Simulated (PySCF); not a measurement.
Potential energy of SnAt along the bond

Set-up: PySCF, scalar-relativistic core potentials, basis sets Sn cc-pVDZ-PP with ECP28, At cc-pVDZ-PP with ECP60. Energies in eV from Sn + At in their ground configurations at the same level. State: ²Π (doublet), unpaired electrons π ↑.

All columns are r²SCAN. A positive dipole means Sn(−)At(+).

```
R (Å)  E (eV)  μ (D)  Mulliken charge on Sn (basis-dependent)  HOMO (eV)  LUMO (eV)  Mayer bond order  ⟨S²⟩
2.435  -1.821   0.16                                     0.06      -3.74      -3.36              1.42  0.75
2.548  -2.401  -0.44                                     0.12      -3.90      -3.50              1.36  0.76
2.661  -2.710  -1.03                                     0.16      -4.06      -3.64              1.31  0.76
2.746  -2.817  -1.48                                     0.19      -4.17      -3.75              1.27  0.76
2.831  -2.846  -1.92                                     0.22      -4.28      -3.85              1.24  0.76
2.916  -2.818  -2.35                                     0.24      -4.39      -3.95              1.21  0.76
3.029  -2.717  -2.90                                     0.26      -4.53      -4.08              1.17  0.76
3.171  -2.526  -3.56                                     0.29      -4.68      -4.23              1.13  0.76
3.341  -2.248  -4.30                                     0.31      -4.85      -4.40              1.09  0.76
3.567  -1.855  -5.17                                     0.33      -5.03      -4.61              1.05  0.78
```

A fit through these points gives, at Re = 2.827 Å, μ = -1.90 D and dμ/dR = -5.12 D/Å; the reduced mass is 76.32 u.

Task: How strong is the fundamental in the double-harmonic approximation, I = 42.26·(dμ/dR)²/μred km/mol?

Result: I = 42.26·(-5.12)²/76.32 = 14.5 km/mol at r²SCAN.

These are scalar-relativistic numbers at best; spin–orbit coupling would shift them, the dissociation energy most. The state is the lowest determinant that a PBE0 search found; another state may lie lower at other levels.
